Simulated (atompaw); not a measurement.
Cd: PAW (atompaw) pseudisation with PBE, scalar-relativistic reference atom.

* Element: cadmium (Cd)
* Generator: atompaw 4.2.0.5
* Type: PAW
* Functional: PBE
* Relativity: scalar-relativistic
* Frozen core: [Ar] 3d10 4s2
* Valence charge: 18
* Reference configuration: 4p6 4d9 5s0 5p0 (charge +3)
* Partial waves: 5s (bound, empty): rc 1.70 bohr; 5s channel at -0.8 Ry: rc 1.70 bohr; 4p (bound): rc 1.15 bohr; 5p (bound, empty): rc 1.30 bohr; 4d (bound): rc 1.70 bohr; 4d channel at -2.95 Ry: rc 1.70 bohr
* Local potential: ultrasoft scheme with l = 3 at 1 Ry, radius 1.65 bohr
* Core correction: smooth core density matched at 1.10 bohr
* Augmentation charge: besselshape compensation charge, radius 1.40 bohr; PAW radius 1.70 bohr; waves and projectors: custom rrkj gramschmidtortho

All-electron outer shells of the reference configuration (PBE, scalar-relativistic, ld1.x):

```json
{"shell": "4s", "level (eV)": "-141.44", "outermost node (bohr)": "0.43", "outermost maximum (bohr)": "0.79"}
{"shell": "4p", "level (eV)": "-102.27", "outermost node (bohr)": "0.43", "outermost maximum (bohr)": "0.84"}
{"shell": "4d", "level (eV)": "-45.82", "outermost node (bohr)": "0.41", "outermost maximum (bohr)": "0.97"}
{"shell": "5s", "level (eV)": "-32.26", "outermost node (bohr)": "1.05", "outermost maximum (bohr)": "2.05"}
{"shell": "5p", "level (eV)": "-24.21", "outermost node (bohr)": "1.16", "outermost maximum (bohr)": "2.38"}
```

Task: Is a potential produced?

Result: No. atompaw 4.2.0.5 stopped with "atompaw: The overlap operator has at least one negative eigenvalue!": the overlap operator built from these waves and projectors is not positive definite.

The atompaw run behind this lasted 1.6 s of wall time on one thread (processor not recorded).
